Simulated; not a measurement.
## Abstraction of F: CHBr2F + C3H7O → CHBr2 + C3H7FO

Species: CHBr2F (dibromofluoromethane) `FC(Br)Br`, singlet; C3H7O `[CH2]COC`, doublet; CHBr2 `Br[CH]Br`, doublet; C3H7FO (2-fluoroethyl methyl ether) `COCCF`, singlet. A radical takes F: the energy is the difference in strength between two C–F bonds in different surroundings.

Shapes, held fixed at every level: PBE0-D4/def2-TZVP. Flexible molecules stand in one conformer, not always the lowest. Programs: an electronic-structure code. The zero-point and thermal change to 298 K, harmonic and unscaled (PBE0-D4/def2-TZVP), is +6.5 kJ/mol.

(1) Estimate ΔH(298 K) of this reaction.

## Answers

(1) The highest level, CCSD(T)/def2-TZVPP, gives ΔH(298 K) = -22.2 kJ/mol; the levels span -27.9 to -12.7. The column of differences is taken from that level and isn't an error. No measured value is set beside it here. Open shells run unrestricted. Relativity is left out for Br. Outer-core shells of Br are correlated in most correlated rows, in sets that cover them unevenly. Core time is wall time times threads, on shared x86 and Arm servers, and rough.

```csv
level,kind,ΔH(298 K) (kJ/mol),less CCSD(T)/def2-TZVPP,core time (sum over the molecules)
MP2/def2-SVP,perturbation theory,-21.7,+0.5,–
HF/def2-SVP,Hartree–Fock,-27.1,-4.9,–
r2SCAN-D4/def2-TZVPP,meta-GGA,-12.7,+9.5,77 s
PBE0-D4/def2-TZVPP,global hybrid,-19.3,+2.9,56 s
wB97M-V/def2-TZVPP,range-separated hybrid,-18.3,+3.9,2.9 min
wB97X-V/def2-TZVPP,range-separated hybrid,-23.5,-1.3,2 min
CCSD(T)/def2-SVP,coupled cluster or CI,-27.9,-5.7,1.8 min
CCSD(T)/def2-TZVPP,coupled cluster or CI,-22.2,0.0,18 min
```

Timing: 28 timed runs behind this (inputs of 4 to 12 atoms) took 1.9 s to 6.3 min of wall time each (median 14 s), on 2 to 4 threads of Arm Neoverse V1 (where recorded), plus one NVIDIA H100 GPU for one of the runs. Among them: PBE0-D4/def2-TZVPP single point (4 runs), 1.9 to 14 s each on 2 to 4 threads; PBE0-D4/def2-TZVP vibrational analysis (4 runs), 59 s to 6.3 min each on 2 to 4 threads. Each time covers all that its run computed. Some hosts and some GPUs were shared, and the program was a development build.
